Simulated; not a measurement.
Values are calculated unless marked as measured or tabulated.
Spin polarisation of the 5f1 shell in the thorium ion Th3+. Start: [Rn] 5f(up 0.5, down 0.5); electrons of 5f are moved from spin down to spin up, other shells keep equal spins. Level of theory: scalar-relativistic Kohn-Sham, PBEsol, spin-polarised, spherical densities, finite nucleus; Fermi nuclear charge, rms radius of each element as measured or else 0.836 A^(1/3) + 0.57 fm (a radial shooting solver on a logarithmic mesh with Libxc functionals).

\begin{tabular}{lrrrr}
moment (Bohr magnetons) & E - E(0) (eV) & e(5f up) (eV) & e(5f down) (eV) & 6p down minus up (eV) \\ \hline
0 & 0.000 & -22.738 & -22.738 & 0.000 \\
0.25 & -0.008 & -22.804 & -22.670 & 0.123 \\
0.5 & -0.033 & -22.868 & -22.601 & 0.245 \\
0.75 & -0.075 & -22.930 & -22.529 & 0.368 \\
1 & -0.134 & -22.990 & -22.455 & 0.491 \\
\end{tabular}

At moment 1 the spin-polarisation energy is -0.134 eV and the 5f exchange splitting 0.535 eV, that is 0.535 eV per Bohr magneton; E = -I m^2/4 would give I = 0.535 eV.

Run times: 5 timed runs behind this took 0.24 s of wall time each, on one thread (processor not recorded).
